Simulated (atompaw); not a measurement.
**Building the PAW (atompaw) potential for Eu (Z = 63) (PBEsol, scalar-relativistic).**

atompaw 4.2.0.5 was run on this input:

```
Eu 63
GGA-PBESOL scalarrelativistic loggrid 2001 logderivrange -7 5 301
6 6 5 4 0 0
6 0 0
6 1 0
5 2 0
4 3 6
0 0 0
c
c
c
c
v
v
c
c
c
v
v
c
c
v
c
2
3.00 2.65 2.30 2.80
n
n
y
-0.5
n
bloechl sinc
3 0 ultrasoft
PWSCFOUT
UPFDX 0.0125d0 UPFXMIN -7.d0 UPFZMESH 63.d0
END
```

Command:

```bash
atompaw < Eu.input > Eu.log
```

Output (summary file):

```
Completed calculations for Eu (AE)

 Exchange-correlation type: GGA, Perdew-Burke-Ernzerhof modified (PBEsol)

 Radial integration grid is logarithmic
 r0 =   1.0731559E-04 h =   6.7608823E-03   n =      2001 rmax =   8.0000000E+01

 Scalar relativistic calculation

 AEatom converged in  39 iterations
   nz     =  63.00
   delta  =       9.530102133088E-17

 All Electron Orbital energies:
  n  l      occupancy      energy
  1  0      2.0000000E+00 -3.5560253E+03
  2  0      2.0000000E+00 -5.8592051E+02
  3  0      2.0000000E+00 -1.3078546E+02
  4  0      2.0000000E+00 -2.7822731E+01
  5  0      2.0000000E+00 -5.3605520E+00
  6  0      0.0000000E+00 -1.6208218E+00
  2  1      6.0000000E+00 -5.2232931E+02
  3  1      6.0000000E+00 -1.1099958E+02
  4  1      6.0000000E+00 -2.1303774E+01
  5  1      6.0000000E+00 -3.7458723E+00
  6  1      0.0000000E+00 -1.2360617E+00
  3  2      1.0000000E+01 -8.4538021E+01
  4  2      1.0000000E+01 -1.2222102E+01
  5  2      0.0000000E+00 -1.8032421E+00
  4  3      6.0000000E+00 -2.4362879E+00

 Total energy
   Total                    :   -21677.54864897613515

 ---
 Completed calculations for Eu (SC)

 Exchange-correlation type: GGA, Perdew-Burke-Ernzerhof modified (PBEsol)

 Radial integration grid is logarithmic
 r0 =   1.0731559E-04 h =   6.7608823E-03   n =      2001 rmax =   8.0000000E+01

 Scalar relativistic calculation

 SCatom converged in   4 iterations
   nz     =  63.00
   delta  =       2.877367537703E-15

 Valence Electron Orbital energies:
  n  l      occupancy      energy
   5  0      2.0000000E+00 -5.3605520E+00
   6  0      0.0000000E+00 -1.6208218E+00
   5  1      6.0000000E+00 -3.7458723E+00
   6  1      0.0000000E+00 -1.2360617E+00
   5  2      0.0000000E+00 -1.8032421E+00

 Total energy
   Total                    :   -21677.54864896763320
   Valence                  :     -531.41959994944023

 PAW parameters:
       lmax =            2
         rc =    3.0130849334651644
        irc =         1516
   rc_shape =    2.6678261328651929
    rc_vloc =    2.3146981578571149
    rc_core =    2.8161005225189091
   Vloc: Non norm-conserving form with l= 3;e=   0.0000E+00
   Projector type: Bloechl + Gram-Schmidt ortho.
   Sinc^2 compensation charge shape zeroed at   2.6678E+00

 Number of basis functions     6
 No.   n  nodes  l      Energy         Cp coeff         Occ
  1    5    4    0   -0.5360552E+01  0.3308873E+01  0.2000000E+01
  2    6    5    0   -0.1620822E+01  0.5602134E+00  0.0000000E+00
  3    5    3    1   -0.3745872E+01  0.4053731E+01  0.6000000E+01
  4    6    4    1   -0.1236062E+01  0.3309552E+01  0.0000000E+00
  5    5    2    2   -0.1803242E+01  0.3210293E+01  0.0000000E+00
  6  999    3    2   -0.5000000E+00  0.3793394E+01  0.0000000E+00

 Eigenvalues of overlap operator (in the basis of projectors):
    1        3.35069659E-01
    2        4.62071616E-01
    3        1.21670800E+00
    4        1.45104045E+00
    5        2.65235310E+00
    6        2.95970304E+00

 Orbital leakage outside PAW augmentation regions
   orb  is_core?  %out_of_sphere
   1 0    T           0.00
   2 0    T          -0.00
   3 0    T           0.00
   4 0    T           0.00
   5 0    F           0.25
   6 0    F          54.19
   2 1    T           0.00
   3 1    T           0.00
   4 1    T           0.00
   5 1    F           1.29
   6 1    F          74.47
   3 2    T           0.00
   4 2    T           0.00
   5 2    F          14.60
   4 3    T           0.26

 Summary of PAW energies
   Total valence energy     :   -531.41959782639378
   Smooth energy            :     23.66244296617845
   One center               :   -555.08204079257223
   Smooth kinetic           :     16.32528258782840
   Vloc energy              :      8.37906699211887
   Smooth exch-corr         :     -8.35322622692973
   One-center xc            :   -466.13591508957228
```

The run took about 25 s on one core of a shared server CPU.
